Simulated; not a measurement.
Vertical ionisation energy (eV) of eight silicon and germanium compounds: PBE beside CAM-B3LYP, computed with an electronic-structure code for isolated molecules in the bases named; differences from unrounded values. The eight are the first of their class met in an unordered collection, after screening for sound electronic states; none was chosen by its value. Functionals give these values as differences of separate SCF runs (ΔSCF), EOM-CCSD as a root; each molecule has one DFT geometry for both levels.

```tsv
molecule	basis	CAM-B3LYP	PBE	difference
C3H9FOSi, SMILES O(C[Si@@H](F)C)C	def2-SVPD	10.12	___	___
CH8O2Si3, SMILES [Si@H]1([Si@H]([SiH2]O1)O)C	def2-SVPD	8.81	8.45	-0.36
Si(Cl)2(H)(SeH) (Cl₂H₂SeSi), SMILES Cl[SiH](Cl)[SeH]	def2-SVPD	9.88	9.62	-0.26
Si(H)2(SeH)2 (H4Se2Si), SMILES [SiH2]([SeH])[SeH]	def2-SVPD	9.14	___	___
CH5ClFNSi, SMILES N[Si@@H](Cl)CF	def2-SVPD	10.52	9.80	-0.72
C2H6ClFSi, SMILES F[Si@H](CC)Cl	def2-SVPD	11.07	10.34	-0.73
ClGeH6NSi, SMILES Cl[SiH2][NH][GeH3]	def2-SVPD	9.56	___	___
Si(All)(F)(H)2 (C₃H₇FSi), SMILES C=CC[SiH2]F	def2-SVPD	9.64	9.40	-0.25
```

Problem. What belongs in the gaps? (The exact figures need the calculation; the answer reports its results.)

Solution. 
- Si(H)2(SeH)2 (H4Se2Si), SMILES [SiH2]([SeH])[SeH], PBE: 8.64
- Si(H)2(SeH)2 (H4Se2Si), SMILES [SiH2]([SeH])[SeH], difference: -0.50
- C3H9FOSi, SMILES O(C[Si@@H](F)C)C, PBE: 9.54
- C3H9FOSi, SMILES O(C[Si@@H](F)C)C, difference: -0.57
- ClGeH6NSi, SMILES Cl[SiH2][NH][GeH3], PBE: 9.09
- ClGeH6NSi, SMILES Cl[SiH2][NH][GeH3], difference: -0.47

PBE lies below CAM-B3LYP in 8 and above it in 0 of the eight; the mean signed difference is -0.48 and the largest -0.73 eV.
